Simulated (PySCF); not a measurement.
Atomic charges against the basis set

C3H10Ge.
Cartesian coordinates in Å at the PBE0-D3(BJ)/def2-SVP level; atoms count from 1:
```
atom  x, y, z in Å
C1    -0.199    1.779   -0.473
Ge2    0.083    0.106    0.500
C3     1.645   -0.826   -0.222
C4    -1.503   -1.028    0.341
H5     0.678    2.437   -0.381
H6    -0.367    1.576   -1.542
H7    -1.076    2.316   -0.082
H8     0.331    0.426    1.995
H9     1.856   -1.739    0.353
H10    1.468   -1.111   -1.270
H11    2.535   -0.181   -0.186
H12   -1.700   -1.263   -0.716
H13   -2.388   -0.520    0.753
H14   -1.364   -1.974    0.885
```

PBE0 throughout (PySCF), one geometry, spherical d and f functions. Isolated species at its PBE0-D3(BJ)/def2-SVP geometry, gas phase. The calculation is non-relativistic, for germanium too. Atoms taken as equivalent share a column and are averaged.

Mulliken charges (e):

```json
{"basis": "STO-3G", "functions": "43", "C1/C3/C4": "-0.371", "Ge2": "+0.559", "H5 (×9)": "+0.072", "H8": "-0.095"}
{"basis": "pcSseg-0", "functions": "72", "C1/C3/C4": "-1.116", "Ge2": "+1.136", "H5 (×9)": "+0.250", "H8": "-0.039"}
{"basis": "6-31G", "functions": "74", "C1/C3/C4": "-0.754", "Ge2": "+0.705", "H5 (×9)": "+0.183", "H8": "-0.094"}
{"basis": "6-31G*", "functions": "94", "C1/C3/C4": "-0.660", "Ge2": "+0.298", "H5 (×9)": "+0.187", "H8": "-0.001"}
{"basis": "cc-pVDZ", "functions": "119", "C1/C3/C4": "-0.280", "Ge2": "+0.364", "H5 (×9)": "+0.061", "H8": "-0.072"}
{"basis": "def2-SVP", "functions": "124", "C1/C3/C4": "-0.310", "Ge2": "+0.407", "H5 (×9)": "+0.068", "H8": "-0.089"}
{"basis": "pcSseg-1", "functions": "142", "C1/C3/C4": "-0.559", "Ge2": "+0.478", "H5 (×9)": "+0.136", "H8": "-0.022"}
{"basis": "aug-cc-pVDZ", "functions": "195", "C1/C3/C4": "+0.470", "Ge2": "+1.121", "H5 (×9)": "-0.300", "H8": "+0.167"}
{"basis": "def2-TZVP", "functions": "201", "C1/C3/C4": "-0.501", "Ge2": "+0.284", "H5 (×9)": "+0.138", "H8": "-0.024"}
{"basis": "cc-pVTZ", "functions": "273", "C1/C3/C4": "-0.416", "Ge2": "+0.464", "H5 (×9)": "+0.099", "H8": "-0.108"}
{"basis": "pcSseg-2", "functions": "311", "C1/C3/C4": "-0.168", "Ge2": "+0.236", "H5 (×9)": "+0.041", "H8": "-0.100"}
```

IAO charges (e):

| basis | functions | C1/C3/C4 | Ge2 | H5 (×9) | H8 |
| --- | --- | --- | --- | --- | --- |
| STO-3G | 43 | -0.653 | +0.919 | +0.130 | -0.132 |
| pcSseg-0 | 72 | -0.694 | +0.780 | +0.156 | -0.100 |
| 6-31G | 74 | -0.694 | +0.788 | +0.156 | -0.105 |
| 6-31G* | 94 | -0.667 | +0.779 | +0.147 | -0.106 |
| cc-pVDZ | 119 | -0.673 | +0.808 | +0.147 | -0.115 |
| def2-SVP | 124 | -0.663 | +0.812 | +0.144 | -0.118 |
| pcSseg-1 | 142 | -0.681 | +0.827 | +0.148 | -0.117 |
| aug-cc-pVDZ | 195 | -0.687 | +0.814 | +0.151 | -0.115 |
| def2-TZVP | 201 | -0.695 | +0.831 | +0.153 | -0.119 |
| cc-pVTZ | 273 | -0.696 | +0.830 | +0.153 | -0.118 |
| pcSseg-2 | 311 | -0.695 | +0.830 | +0.153 | -0.118 |

Hirshfeld charges (e):

```
      basis  functions  C1/C3/C4     Ge2  H5 (×9)      H8
     STO-3G         43    -0.118  +0.327   +0.011  -0.074
   pcSseg-0         72    -0.200  +0.402   +0.032  -0.091
      6-31G         74    -0.201  +0.353   +0.038  -0.096
     6-31G*         94    -0.192  +0.311   +0.039  -0.085
    cc-pVDZ        119    -0.203  +0.368   +0.037  -0.093
   def2-SVP        124    -0.206  +0.369   +0.038  -0.093
   pcSseg-1        142    -0.209  +0.385   +0.037  -0.089
aug-cc-pVDZ        195    -0.219  +0.386   +0.040  -0.088
  def2-TZVP        201    -0.212  +0.375   +0.039  -0.088
    cc-pVTZ        273    -0.215  +0.381   +0.040  -0.092
   pcSseg-2        311    -0.219  +0.383   +0.040  -0.088
```

Some averages cover members that differ in this geometry, most widely: H5 (×9), Mulliken in aug-cc-pVDZ -0.339 to -0.226 e.

Task: Which scheme is steadiest as the basis changes?

Result: Largest range over the bases for any column: Hirshfeld 0.10 e, IAO 0.14 e, Mulliken 1.59 e. Hirshfeld charges move least and Mulliken charges most, counted in e. Without the minimal STO-3G basis the ranges are Hirshfeld 0.09, IAO 0.05, Mulliken 1.59 e.

Task: How much do the charges still move between the two largest bases, cc-pVTZ and pcSseg-2?

Result: At most, over all atoms: Mulliken 0.248 e, IAO 0.001 e, Hirshfeld 0.004 e.

Task: What do the same runs give for the total energy, the frontier levels and the dipole moment?

Result: 
| basis | energy (Eh) | HOMO (eV) | LUMO (eV) | μ (D) |
| --- | --- | --- | --- | --- |
| STO-3G | -2171.6789 | -5.20 | 8.00 | 0.09 |
| pcSseg-0 | -2194.2969 | -8.59 | 1.92 | 0.41 |
| 6-31G | -2196.5655 | -8.17 | 2.17 | 0.58 |
| 6-31G* | -2196.6475 | -8.09 | 2.19 | 0.57 |
| cc-pVDZ | -2196.9082 | -8.19 | 1.74 | 0.56 |
| def2-SVP | -2196.5933 | -8.26 | 1.65 | 0.55 |
| pcSseg-1 | -2196.7059 | -8.36 | 1.29 | 0.47 |
| aug-cc-pVDZ | -2196.9175 | -8.28 | -0.12 | 0.51 |
| def2-TZVP | -2196.9854 | -8.28 | 1.05 | 0.50 |
| cc-pVTZ | -2197.0230 | -8.27 | 1.06 | 0.53 |
| pcSseg-2 | -2197.0278 | -8.29 | 0.50 | 0.51 |

The dipole is fixed by the density alone, so its range of 0.49 D shows that the density itself changes with the basis, not only its division among atoms.

Time and hardware: 11 timed runs behind this (inputs of 14 atoms) took 3.8 to 46 s of wall time each (median 13 s), on one thread of Arm Neoverse V1 (where recorded). For example: PBE0/STO-3G NMR shielding, 3.8 s; PBE0/6-31G NMR shielding, 7.4 s; PBE0/def2-SVP NMR shielding, 11 s; PBE0/pcSseg-1 NMR shielding, 15 s; PBE0/def2-TZVP NMR shielding, 26 s; PBE0/pcSseg-2 NMR shielding, 46 s. Each time covers all that its run computed. Some hosts were shared with other jobs, which can slow a run.
